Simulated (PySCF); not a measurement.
Ligands exchanged one at a time, Ge Cl-OCH3. Gas-phase values, no solvent. One relaxed conformer stands for each flexible species; it need not be the lowest. Strings in code marks are SMILES.

The S1 excitation (TDA) from two functionals at the same geometries (PBE0-D3(BJ)/def2-SVP), both in PySCF: PBE-D3(BJ)/def2-TZVP and B3LYP-D3(BJ)/def2-TZVP. B3LYP has the VWN-RPA correlation part, as in Gaussian. Excitations are Tamm–Dancoff values on a coarser integration grid. The basis has no diffuse functions, so Rydberg states are missing or too high.

```
species                                                                                                 PBE-D3(BJ)/def2-TZVP (eV)  B3LYP-D3(BJ)/def2-TZVP (eV)
------------------------------------------------------------------------------------------------------  -------------------------  ---------------------------
0 of 4 Cl replaced by OCH3                                                                                                   5.04                         5.60
1 of 4 Cl replaced by OCH3 (`C[O][Ge]([Cl])([Cl])[Cl]`)                                                                      4.69                         5.54
2 of 4 Cl replaced by OCH3 (`C[O][Ge]([Cl])([Cl])[O]C` (C–O–Ge–Cl torsion 58°, Cl–Ge–O–C torsion 58°))                       5.07                         5.92
3 of 4 Cl replaced by OCH3 (`C[O][Ge]([Cl])([O]C)[O]C`)                                                                      5.55                         6.39
```

Over these rows, drawn at random from the members with no instability flagged (it was tested for open shells, ions and some series alone), PBE minus B3LYP-D3(BJ): mean -0.78 eV, from -0.85 eV to -0.57 eV.
